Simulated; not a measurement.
Reaction (cleavage of the Si–Si bond): `C[SiH]([SiH3])[AsH2]` + `OB(Cl)CF` → `FCB(Cl)O[SiH3]` + `C[SiH2][AsH2]`

Program: an electronic-structure code. Geometries: PBE0-D4/def2-TZVP. ΔE: electronic, gas phase. CBS: MP2 limit from def2 TZ/QZ plus the TZ coupled-cluster correction, frozen cores. DFT in def2-TZVPP. For As outer-core shells are correlated without core-valence functions, which leaves a few kJ/mol of doubt a bond. Scalar relativity is left out up to krypton. Each species was taken in one conformer, which may not be the lowest.

`C[SiH]([SiH3])[AsH2]`:

```xyz
13

C     1.502   -0.466    1.164
Si    0.246   -0.612   -0.225
Si   -1.837    0.253    0.383
As    1.095    0.503   -2.140
H     2.470   -0.863    0.852
H     1.638    0.578    1.455
H     1.170   -1.024    2.044
H     0.092   -2.044   -0.616
H    -1.694    1.700    0.706
H    -2.412   -0.434    1.574
H    -2.795    0.116   -0.748
H    -0.236    0.417   -2.875
H     0.761    1.878   -1.575
```

`OB(Cl)CF`:

```xyz
8

O     0.210    1.595    0.648
B    -0.145    0.294    0.679
Cl   -0.801   -0.328    2.176
C     0.024   -0.637   -0.587
F    -0.389   -1.937   -0.393
H     0.564    1.892   -0.195
H     1.079   -0.657   -0.895
H    -0.542   -0.221   -1.432
```

`FCB(Cl)O[SiH3]`:

Z-matrix (Å, degrees):
```
C
B 1 1.572
F 1 1.382 2 112.8
H 1 1.098 2 110.1 3 121.5
H 1 1.098 2 110.1 3 -121.5
O 2 1.332 1 122.8 3 -0.1
Cl 2 1.780 1 116.4 3 179.9
Si 6 1.666 2 133.8 1 -180.0
H 8 1.482 6 109.6 2 60.4
H 8 1.482 6 109.5 2 -60.9
H 8 1.479 6 105.9 2 179.8
```

`C[SiH2][AsH2]`:

Z-matrix (Å, degrees):
```
C
Si 1 1.872
H 1 1.092 2 110.8
H 1 1.093 2 110.6 3 119.9
H 1 1.092 2 110.8 3 -120.1
As 2 2.369 1 109.4 3 62.6
H 2 1.489 1 110.4 3 179.9
H 2 1.488 1 110.3 3 -60.8
H 6 1.523 2 92.2 1 -74.6
H 6 1.522 2 92.5 1 -167.0
```

Is it downhill or uphill in electronic energy at CCSD(T)/CBS, and by how much? (Estimate.)

The calculation gave: Downhill: ΔE = -93.2 kJ/mol.

What do these levels give: r2SCAN-D4, PBE0-D4, B2PLYP, r2SCAN, PBE0, HF/def2-TZVPP, MP2/def2-TZVPP, CCSD(T)/def2-TZVPP, HF/def2-QZVPP, HF/CBS(def2), MP2/CBS(def2), CCSD/CBS(def2)? (Estimate.)

Computed: r2SCAN-D4 -85.3, PBE0-D4 -73.5, B2PLYP -98.4, r2SCAN -85.9, PBE0 -75.6, HF/def2-TZVPP -122.8, MP2/def2-TZVPP -98.2, CCSD(T)/def2-TZVPP -92.3, HF/def2-QZVPP -125.2, HF/CBS(def2) -125.5, MP2/CBS(def2) -99.1, CCSD/CBS(def2) -97.4 kJ/mol.

Largest T1 diagnostic among the species: 0.012.

In def2-TZVPP, CCSD(T) changes the Hartree–Fock value by +30.5 kJ/mol (the triples alone add +4.2 kJ/mol) and MP2 changes it by +24.7 kJ/mol. The D4 term adds +3.5 kJ/mol with B3LYP and +2.1 kJ/mol with PBE0; it sums over pairs of atoms, weighted by their polarisabilities, and B3LYP, whose exchange is more repulsive, gets the larger term.

B3LYP here is the variant with VWN-RPA as its local correlation; programs differ in this.

Wall times of runs on species here (8 to 13 atoms): PBE0-D4/def2-TZVPP single point (4 runs), 3 to 4.2 s each on 2 to 4 threads; r2SCAN-D4/def2-TZVPP single point (4 runs), 4.9 to 6 s each on 2 to 4 threads; MP2/def2-QZVPP single point (4 runs), 19 to 30 s each on 2 to 4 threads; PBE0-D4/def2-TZVP relaxation (4 runs), 23 to 38 s each on 2 to 4 threads; PBE0-D4/def2-TZVP vibrational analysis (2 runs), 2 to 2.7 min each on 2 threads; CCSD(T)/def2-TZVPP single point (4 runs), 1.9 to 4.5 min each on 2 to 4 threads. The processor was Arm Neoverse V2. The hosts were shared with other jobs. The program was a development build.
